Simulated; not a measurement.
`COBBr` → `BBr` + `C=O` at 400 K and 1 bar (β-hydride elimination).

Calculated with an electronic-structure code (gas phase, PBE0-D4/def2-TZVP geometries, no zero-point term in ΔE). CBS: MP2 limit from def2 TZ/QZ plus the TZ coupled-cluster correction, frozen cores. This one scheme is used for every species. For Br outer-core shells are correlated without core-valence functions, which leaves a few kJ/mol of doubt a bond. Scalar relativity is left out up to krypton. One conformer a species, not always the lowest.

```tsv
species	CCSD(T)/CBS energy (Eh)	H − E (kJ/mol)	S (J/(mol·K))
`COBBr`	-2713.81497	172.9	338.6
`BBr`	-2599.32470	69.2	259.0
`C=O`	-114.39408	83.9	229.4
```

H − E and S are ideal-gas, rigid-rotor, harmonic terms from PBE0-D4/def2-TZVP, for one conformer and one mirror image of each species. 1 Eh = 2625.50 kJ/mol, R = 8.31446 J/(mol·K).

Problem. By hand: ΔE, ΔH, ΔS and ΔG.

Solution. ΔE = (-2599.32470) + (-114.39408) − (-2713.81497) = 0.09619 Eh = 252.5 kJ/mol. Δ(H − E) = 69.2 + 83.9 − 172.9 = -19.8, so ΔH = 232.7 kJ/mol. ΔS = 259.0 + 229.4 − 338.6 = 149.8 J/(mol·K). ΔG = 232.7 − 400 × (149.8)/1000 = 172.8 kJ/mol.

Problem. By hand: the equilibrium constant, and the temperature at which ΔG would vanish if ΔH and ΔS stayed fixed.

Solution. log₁₀ K = −ΔG/(RT ln 10) = -22.6. ΔG = 0 at ΔH/ΔS = 1553 K.

The number of gas molecules changes by +1, which sets the sign of ΔS. A doubt of 5 kJ/mol in ΔE shifts log₁₀ K by 0.7 here. Other conformers and mirror images would add mixing entropy, several J/(mol·K) or more a flexible species. These are equilibria of isolated gas molecules and say nothing of rates. Largest T1 diagnostic: 0.015 (customary marks: 0.02 for closed shells, 0.045 for open ones).

Wall-clock times of runs on species here (4 to 8 atoms): PBE0-D4/def2-TZVP relaxation (3 runs), 4.1 to 11 s each; PBE0-D4/def2-TZVP vibrational analysis (3 runs), 4 to 51 s each. They ran on 2 threads (processor not recorded). The program was a development build.
